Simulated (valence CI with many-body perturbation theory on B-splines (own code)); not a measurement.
# E1 line list for Ts CII

Method: valence CI with perturbative core correlation (CI+MBPT): six valence electrons over a frozen Dirac-Fock core [Ne], radial functions for each j: 9 s, 9 p, 8 d, 6 f, 3 g, 1 h, with the one-electron correlation potential Σ1 (screened to all orders), the two-electron term Σ2, the three-electron term Σ3, Breit, model QED; selected single and double excitations, second order for the rest, scaled by the run's own slope (own B-spline code, finite nucleus).

The last digits are not significant, and no measured levels were compared; by estimate large intervals hold to a few tenths of a per cent, small ones and those within an open d or f shell to about a per cent. Among the levels kept, up to 1800 cm⁻¹ of a level comes from second order outside the variational space, and about a tenth of that is noise between levels of different J, which matters for small intervals. The start configuration was taken from a lighter ion of the sequence.

Lines 101 to 150 of 194 in falling wavelength, among levels below 4794.5 eV, chosen from the strongest by gf and those to the six lowest levels. Wavelengths and rates use the calculated energies. Electric multipoles are in the length gauge with retardation, E1 and E2 with the static RPA response of the core. Weak lines are less certain than strong ones. Lines between different terms over intervals too small for the method are left out, as are lines whose strength nearly cancels. The highest levels of a list are the least certain.

Levels are named by their leading jj configuration (3d3/2^4 stands for four electrons in 3d with j = 3/2), which in mixed levels can hold well under half, so a name can repeat and another be missing. Letters in brackets count levels of one name in rising energy.

| λ vac (nm) | Upper | Lower | A (s⁻¹) | S (a.u.) |
| --- | --- | --- | --- | --- |
| 2.600 | (3s^2 3p1/2 3p3/2^2 3d3/2) J=3 [b] | (3s^2 3p1/2 3p3/2^3) J=2 | 6.68e+09 | 4.06e-04 |
| 2.589 | (3s 3p1/2^2 3p3/2^2 3d3/2) J=2 [c] | (3s^2 3p1/2 3p3/2^2 3d3/2) J=2 [a] | 1.34e+10 | 5.73e-04 |
| 2.571 | (3s^2 3p1/2^2 3d3/2^2) J=0 | (3s^2 3p1/2^2 3p3/2 3d3/2) J=1 | 1.19e+11 | 9.97e-04 |
| 2.552 | (3s^2 3p1/2^2 3d3/2 3d5/2) J=4 | (3s^2 3p1/2^2 3p3/2 3d5/2) J=4 | 4.70e+10 | 3.47e-03 |
| 2.550 | (3s 3p1/2^2 3p3/2^2 3d3/2) J=2 [b] | (3s 3p1/2^2 3p3/2^3) J=2 | 9.18e+09 | 3.75e-04 |
| 2.505 | (3s^2 3p1/2 3p3/2^2 3d3/2) J=2 [c] | (3s^2 3p1/2 3p3/2^3) J=2 | 4.60e+09 | 1.78e-04 |
| 2.377 | (3s^2 3p1/2 3p3/2^2 3d3/2) J=1 [c] | (3s^2 3p1/2 3p3/2^3) J=1 | 2.81e+10 | 5.59e-04 |
| 2.314 | (3s^2 3p1/2 3p3/2 3d3/2^2) J=2 [b] | (3s^2 3p1/2 3p3/2^2 3d3/2) J=1 [b] | 7.10e+09 | 2.17e-04 |
| 1.129 | (3s^2 3p1/2^2 3d5/2^2) J=2 | (3s^2 3p1/2^2 3p3/2 3d5/2) J=1 | 2.53e+12 | 8.99e-03 |
| 1.126 | (3s^2 3p1/2^2 3d5/2^2) J=4 | (3s^2 3p1/2^2 3p3/2 3d5/2) J=3 | 6.79e+12 | 4.31e-02 |
| 1.119 | (3s^2 3p1/2^2 3d3/2 3d5/2) J=3 | (3s^2 3p1/2^2 3p3/2 3d3/2) J=3 | 8.71e+11 | 4.22e-03 |
| 1.117 | (3s^2 3p1/2^2 3p3/2 3d5/2) J=2 | (3s^2 3p1/2^2 3p3/2^2) J=2 | 3.14e+12 | 1.08e-02 |
| 1.107 | (3s^2 3p1/2^2 3d5/2^2) J=2 | (3s^2 3p1/2^2 3p3/2 3d5/2) J=3 | 1.25e+12 | 4.19e-03 |
| 1.104 | (3s^2 3p1/2^2 3d3/2 3d5/2) J=3 | (3s^2 3p1/2^2 3p3/2 3d3/2) J=2 | 3.81e+12 | 1.77e-02 |
| 1.102 | (3s^2 3p1/2^2 3d3/2 3d5/2) J=2 | (3s^2 3p1/2^2 3p3/2 3d3/2) J=1 | 3.00e+12 | 9.92e-03 |
| 1.101 | (3s^2 3p1/2^2 3p3/2 3d5/2) J=1 | (3s^2 3p1/2^2 3p3/2^2) J=0 | 4.73e+12 | 9.36e-03 |
| 1.100 | (3s^2 3p1/2^2 3d3/2 3d5/2) J=2 | (3s^2 3p1/2^2 3p3/2 3d3/2) J=3 | 1.30e+11 | 4.27e-04 |
| 1.096 | (3s^2 3p1/2^2 3d3/2 3d5/2) J=4 | (3s^2 3p1/2^2 3p3/2 3d3/2) J=3 | 4.93e+12 | 2.88e-02 |
| 1.091 | (3s^2 3p1/2^2 3d3/2 3d5/2) J=1 | (3s^2 3p1/2^2 3p3/2 3d3/2) J=0 | 2.51e+12 | 4.83e-03 |
| 1.090 | (3s^2 3p1/2^2 3d3/2 3d5/2) J=1 | (3s^2 3p1/2^2 3p3/2 3d3/2) J=1 | 2.30e+12 | 4.40e-03 |
| 1.088 | (3s^2 3p1/2^2 3p3/2 3d5/2) J=3 | (3s^2 3p1/2^2 3p3/2^2) J=2 | 8.11e+12 | 3.61e-02 |
| 1.085 | (3s^2 3p1/2^2 3d3/2 3d5/2) J=2 | (3s^2 3p1/2^2 3p3/2 3d3/2) J=2 | 1.80e+12 | 5.69e-03 |
| 1.084 | (3s^2 3p1/2^2 3d5/2^2) J=0 | (3s^2 3p1/2^2 3p3/2 3d5/2) J=1 | 1.08e+13 | 6.79e-03 |
| 1.079 | (3s^2 3p1/2^2 3d5/2^2) J=4 | (3s^2 3p1/2^2 3p3/2 3d5/2) J=4 | 2.53e+12 | 1.41e-02 |
| 1.078 | (3s^2 3p1/2^2 3d5/2^2) J=2 | (3s^2 3p1/2^2 3p3/2 3d5/2) J=2 | 6.30e+12 | 1.95e-02 |
| 1.074 | (3s^2 3p1/2^2 3d3/2 3d5/2) J=1 | (3s^2 3p1/2^2 3p3/2 3d3/2) J=2 | 2.88e+11 | 5.27e-04 |
| 1.067 | (3s^2 3p1/2^2 3p3/2 3d5/2) J=1 | (3s^2 3p1/2^2 3p3/2^2) J=2 | 5.34e+11 | 9.60e-04 |
| 0.6909 | (3s^2 3p1/2^2 3d5/2^2) J=4 | (3s^2 3p1/2^2 3p3/2 3d3/2) J=3 | 7.50e+09 | 1.10e-05 |
| 0.6842 | (3s^2 3p1/2^2 3d5/2^2) J=2 | (3s^2 3p1/2^2 3p3/2 3d3/2) J=1 | 8.69e+09 | 6.87e-06 |
| 0.6835 | (3s^2 3p1/2^2 3d5/2^2) J=2 | (3s^2 3p1/2^2 3p3/2 3d3/2) J=3 | 1.79e+09 | 1.41e-06 |
| 0.6778 | (3s^2 3p1/2^2 3d5/2^2) J=2 | (3s^2 3p1/2^2 3p3/2 3d3/2) J=2 | 2.91e+09 | 2.24e-06 |
| 0.6671 | (3s^2 3p1/2^2 3d5/2^2) J=0 | (3s^2 3p1/2^2 3p3/2 3d3/2) J=1 | 5.85e+08 | 8.57e-08 |
| 0.3665 | (3s^2 3p1/2 3p3/2^3) J=1 | (3s^2 3p1/2^2 3p3/2 3d3/2) J=0 | 2.29e+10 | 1.67e-06 |
| 0.3663 | (3s^2 3p1/2 3p3/2^3) J=1 | (3s^2 3p1/2^2 3p3/2 3d3/2) J=1 | 4.71e+10 | 3.43e-06 |
| 0.3650 | (3s^2 3p1/2 3p3/2^3) J=2 | (3s^2 3p1/2^2 3p3/2 3d3/2) J=1 | 1.49e+11 | 1.79e-05 |
| 0.3648 | (3s^2 3p1/2 3p3/2^3) J=2 | (3s^2 3p1/2^2 3p3/2 3d3/2) J=3 | 1.25e+08 | 1.50e-08 |
| 0.3645 | (3s^2 3p1/2 3p3/2^3) J=1 | (3s^2 3p1/2^2 3p3/2 3d3/2) J=2 | 4.51e+08 | 3.24e-08 |
| 0.3631 | (3s^2 3p1/2 3p3/2^3) J=2 | (3s^2 3p1/2^2 3p3/2 3d3/2) J=2 | 1.35e+11 | 1.59e-05 |
| 0.3567 | (3s 3p1/2^2 3p3/2^2 3d3/2) J=4 | (3s^2 3p1/2^2 3p3/2 3d5/2) J=3 | 4.50e+11 | 9.07e-05 |
| 0.3543 | (3s 3p1/2^2 3p3/2^2 3d3/2) J=3 [a] | (3s^2 3p1/2^2 3p3/2 3d5/2) J=2 | 1.78e+11 | 2.74e-05 |
| 0.3527 | (3s 3p1/2^2 3p3/2^2 3d3/2) J=2 [b] | (3s^2 3p1/2^2 3p3/2 3d5/2) J=1 | 2.66e+11 | 2.88e-05 |
| 0.2991 | (3s 3p1/2^2 3p3/2^2 3d3/2) J=2 [a] | (3s^2 3p1/2^2 3p3/2 3d3/2) J=1 | 2.25e+13 | 1.49e-03 |
| 0.2990 | (3s 3p1/2^2 3p3/2^2 3d3/2) J=2 [a] | (3s^2 3p1/2^2 3p3/2 3d3/2) J=3 | 2.22e+11 | 1.46e-05 |
| 0.2988 | (3s 3p1/2^2 3p3/2^2 3d3/2) J=1 [a] | (3s^2 3p1/2^2 3p3/2 3d3/2) J=0 | 2.65e+13 | 1.05e-03 |
| 0.2987 | (3s 3p1/2^2 3p3/2^2 3d3/2) J=1 [a] | (3s^2 3p1/2^2 3p3/2 3d3/2) J=1 | 1.82e+13 | 7.17e-04 |
| 0.2979 | (3s 3p1/2^2 3p3/2^2 3d3/2) J=2 [a] | (3s^2 3p1/2^2 3p3/2 3d3/2) J=2 | 1.11e+13 | 7.24e-04 |
| 0.2978 | (3s 3p1/2^2 3p3/2^2 3d3/2) J=3 [a] | (3s^2 3p1/2^2 3p3/2 3d3/2) J=3 | 2.43e+12 | 2.22e-04 |
| 0.2975 | (3s 3p1/2^2 3p3/2^2 3d3/2) J=1 [a] | (3s^2 3p1/2^2 3p3/2 3d3/2) J=2 | 9.41e+11 | 3.67e-05 |
| 0.2974 | (3s 3p1/2^2 3p3/2^2 3d3/2) J=4 | (3s^2 3p1/2^2 3p3/2 3d3/2) J=3 | 5.10e+13 | 5.96e-03 |
| 0.2967 | (3s 3p1/2^2 3p3/2^2 3d3/2) J=3 [a] | (3s^2 3p1/2^2 3p3/2 3d3/2) J=2 | 4.91e+13 | 4.43e-03 |

Time and hardware: the run behind this took 6.5 min of wall time on one thread of Intel Xeon at 2.3 GHz. The host was shared with other jobs.
